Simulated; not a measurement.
Species: Db27+. Configuration: [Xe] 4f14 5d10.

Method: Dirac Kohn-Sham, relativistic LDA (MacDonald-Vosko exchange, VWN5 correlation), spin-unpolarised, spherical densities, finite nucleus; Fermi nuclear charge, rms radius 5.96 fm (estimated from 0.836 A^(1/3) + 0.57 fm); computed with a radial shooting solver on a logarithmic mesh with Libxc functionals.

Energy parts (hartree):
part                        energy
total                  -39310.3863
kinetic                 52345.8549
electron-nucleus      -103380.8371
Hartree                 12177.6315
exchange-correlation     -453.0357

Orbitals (lengths in bohr, moments of r in powers of bohr; r(max) is where P^2 peaks):
1s1/2: occ. 2; eigenvalue (hartree) -5894.982; r(max) 0.006266
2s1/2: occ. 2; eigenvalue (hartree) -1183.486; r(max) 0.03935
2p1/2: occ. 2; eigenvalue (hartree) -1149.728; r(max) 0.02675
2p3/2: occ. 4; eigenvalue (hartree) -876.6239; r(max) 0.03749
3s1/2: occ. 2; eigenvalue (hartree) -330.8963; r(max) 0.1121
3p1/2: occ. 2; eigenvalue (hartree) -314.9399; r(max) 0.1027
3p3/2: occ. 4; eigenvalue (hartree) -249.7272; r(max) 0.1236
3d3/2: occ. 4; eigenvalue (hartree) -224.8893; r(max) 0.09388
3d5/2: occ. 6; eigenvalue (hartree) -212.7926; r(max) 0.09920
4s1/2: occ. 2; eigenvalue (hartree) -109.4639; r(max) 0.2476
4p1/2: occ. 2; eigenvalue (hartree) -101.8806; r(max) 0.2421
4p3/2: occ. 4; eigenvalue (hartree) -83.60418; r(max) 0.2810
4d3/2: occ. 4; eigenvalue (hartree) -71.74000; r(max) 0.2667
4d5/2: occ. 6; eigenvalue (hartree) -68.56086; r(max) 0.2771
4f5/2: occ. 6; eigenvalue (hartree) -52.93001; r(max) 0.2278
4f7/2: occ. 8; eigenvalue (hartree) -52.00712; r(max) 0.2322
5s1/2: occ. 2; eigenvalue (hartree) -44.83666; r(max) 0.4926
5p1/2: occ. 2; eigenvalue (hartree) -41.50412; r(max) 0.4985
5p3/2: occ. 4; eigenvalue (hartree) -36.05070; r(max) 0.5676
5d3/2: occ. 4; eigenvalue (hartree) -31.01399; r(max) 0.5848
5d5/2: occ. 6; eigenvalue (hartree) -30.11340; r(max) 0.6035

The highest occupied level is 5d5/2 at -819.43 eV. For comparison, the ionisation energy in NIST's Atomic Spectra Database is 838 eV (theoretical). In exact Kohn-Sham theory the highest level is minus the ionisation energy, but local and semilocal functionals leave it too shallow, through self-interaction and a potential that decays too fast; potentials with the right tail come closer. Summed over all electrons, <r^2> = 10.16 bohr^2, which gives a Langevin (diamagnetic) susceptibility term of -8.05 x 10^-6 cm^3/mol.

The calculation behind this took 0.2 s (wall time) on one thread (processor not recorded).
